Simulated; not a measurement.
`[CH3][Al]([NH2])[OH]`. The species carries charge 0 and has multiplicity 1. The structure was optimised at the PBE0-D4/def2-TZVP level. It is one conformer, not always the lowest.

```xyz
10

C    -0.313   -0.177   -1.615
Al    0.243    0.219    0.201
N    -0.474   -0.603    1.596
O     1.450    1.395    0.431
H     0.545   -0.454   -2.235
H    -0.770    0.699   -2.085
H    -1.037   -0.994   -1.660
H    -1.190   -1.307    1.524
H    -0.242   -0.448    2.563
H     1.788    1.668    1.281
```

Question: What is the dipole moment at ωB97M-V/def2-TZVPP? (Estimate.)

Answer: the program gave: 1.82 D, with components (-0.60, -0.71, 1.57) D in this frame, pointing from negative to positive charge.

Question: And with PBE, r2SCAN, B3LYP? (Best estimate.)

Answer: The calculation gave: PBE 1.77 D, r2SCAN 1.81 D, B3LYP 1.82 D.

Question: Give the Mulliken charges with ωB97M-V, PBE, B3LYP in def2-TZVPP. (An estimate is asked.)

Answer: Computed: 
| atom | ωB97M-V | PBE | B3LYP |
| --- | --- | --- | --- |
| C1 | -0.53 | -0.44 | -0.46 |
| Al2 | 0.64 | 0.52 | 0.63 |
| N3 | -0.38 | -0.41 | -0.42 |
| O4 | -0.40 | -0.38 | -0.42 |
| H5 | 0.11 | 0.10 | 0.09 |
| H6 | 0.11 | 0.10 | 0.09 |
| H7 | 0.10 | 0.09 | 0.08 |
| H8 | 0.10 | 0.13 | 0.12 |
| H9 | 0.10 | 0.13 | 0.12 |
| H10 | 0.15 | 0.16 | 0.16 |

B3LYP here is the variant with VWN-RPA as its local correlation; programs differ in this.

Wall-clock times of runs on this molecule (10 atoms): PBE0-D4/def2-TZVPP single point, 2.8 s; B97M-V/def2-TZVPP single point, 7 s; wB97M-V/def2-TZVPP single point, 11 s; PBE0-D4/def2-TZVP relaxation, 21 s; PBE0-D4/def2-TZVP vibrational analysis, 2.2 min. They ran on 2 threads (processor not recorded). The program was a development build.
